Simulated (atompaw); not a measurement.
tin (Sn) PAW (atompaw): all-electron and pseudo phase curves

Sn, PAW, made with atompaw 4.2.0.5 (PBE, scalar-relativistic). Core [Kr] 4d10, reference 5s1.5 5p2.5. Waves: 5s (bound): rc 2.10 bohr; 5s channel at 0.45 Ry: rc 2.65 bohr; 5p (bound): rc 2.65 bohr; 5p channel at 1.25 Ry: rc 2.65 bohr; 5d channel at -0.1 Ry: rc 2.65 bohr; 5d channel at 1.9 Ry: rc 2.10 bohr. Local part: ultrasoft scheme with l = 3 at 0 Ry, radius 1.85 bohr. Core correction: smooth core density matched at 1.55 bohr. Augmentation charge: besselshape compensation charge, radius 2.65 bohr; PAW radius 2.65 bohr; waves and projectors: custom rrkj vanderbiltortho.

The phase is arctan(r·u′/u) with u = r·R(r), unwrapped; energies in Ry, scanned from -3 to 5 Ry. A pole is an energy at which the radial function vanishes at the test radius. The pseudo phase is shifted by a multiple of π to meet the all-electron one at the reference energy, and phase errors are pseudo minus all-electron; the curves can meet again beyond the range given. Levels narrower than the energy grid can be missing from the lists of poles.

```
channel  radius (bohr)  reference energy (Ry)  poles, all-electron  poles, pseudo  unbroken range about the reference energy with phases within 0.05 rad  phase error 1 Ry above the reference energy (rad)
      s           2.67                  -0.81                 0.41           0.41                                                        the whole range                                             -0.000
      p           2.67                  -0.29                 1.62     1.62, 3.30                                                              below 3.0                                             -0.000
      d           2.67                  -0.10          -1.89, 3.81     0.34, 4.15                                                            -1.5 to 0.2                                             -3.090
```

Note: ghost state, extra bound levels that the all-electron valence spectrum of the same l lacks: s at -99.5 eV. A true bound ghost makes a file unfit for plane-wave use.

Phases in the p channel:

```tsv
E (Ry)	all-electron	pseudo
-3.00	1.319	1.318
-2.76	1.304	1.303
-2.52	1.286	1.285
-2.28	1.264	1.264
-2.04	1.237	1.237
-1.80	1.203	1.202
-1.56	1.157	1.156
-1.32	1.091	1.091
-1.08	0.994	0.993
-0.84	0.833	0.832
-0.60	0.539	0.539
-0.36	0.011	0.011
-0.12	-0.608	-0.608
0.12	-1.006	-1.006
0.36	-1.221	-1.221
0.60	-1.345	-1.346
0.84	-1.426	-1.427
1.08	-1.484	-1.484
1.32	-1.528	-1.528
1.56	-1.563	-1.563
1.80	-1.593	-1.593
2.04	-1.620	-1.621
2.28	-1.645	-1.647
2.52	-1.669	-1.674
2.76	-1.694	-1.706
3.00	-1.721	-1.763
3.24	-1.750	-4.441
3.48	-1.784	-4.843
3.72	-1.826	-4.897
3.96	-1.878	-4.942
4.20	-1.950	-4.993
4.44	-2.054	-5.058
4.68	-2.221	-5.147
4.92	-2.510	-5.282
```

Time and hardware: the atompaw run behind this took 5.3 s of wall time on one thread (processor not recorded).
